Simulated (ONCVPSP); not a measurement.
# Pseudopotential generation for ytterbium: ONCV, PW91, scalar-relativistic.

| Quantity | Value |
| --- | --- |
| Element | ytterbium (Yb) |
| Generator | ONCVPSP 4.0.1 |
| Type | optimised norm-conserving Vanderbilt (ONCV) |
| Functional | PW91 |
| Relativity | scalar-relativistic |
| Frozen core | [Kr] 4d10 4f14 |
| Valence charge | 10 |
| Reference configuration | 5s2 5p6 6s2 |
| Partial waves | 5s+6s: rc 2.00 bohr, ncon 3, nbas 7, qcut 7.6 1/bohr, 2 projectors; 5p: rc 2.10 bohr, ncon 4, nbas 7, qcut 5.7 1/bohr, 2 projectors, debl 3 Ha; d scattering state at 0.1 Ha: rc 1.70 bohr, ncon 4, nbas 7, qcut 5 1/bohr, local |
| Local potential | the d channel |
| Core correction | none |

Question: Does this generation succeed?

Answer: No. ONCVPSP 4.0.1 stopped with "sratom123: lschfb convergence ERROR n,l,iter= 4 3 2": the all-electron bound-state solver failed for one shell.

Time and hardware: the ONCVPSP run behind this lasted 0.03 s of wall time on one thread (processor not recorded).
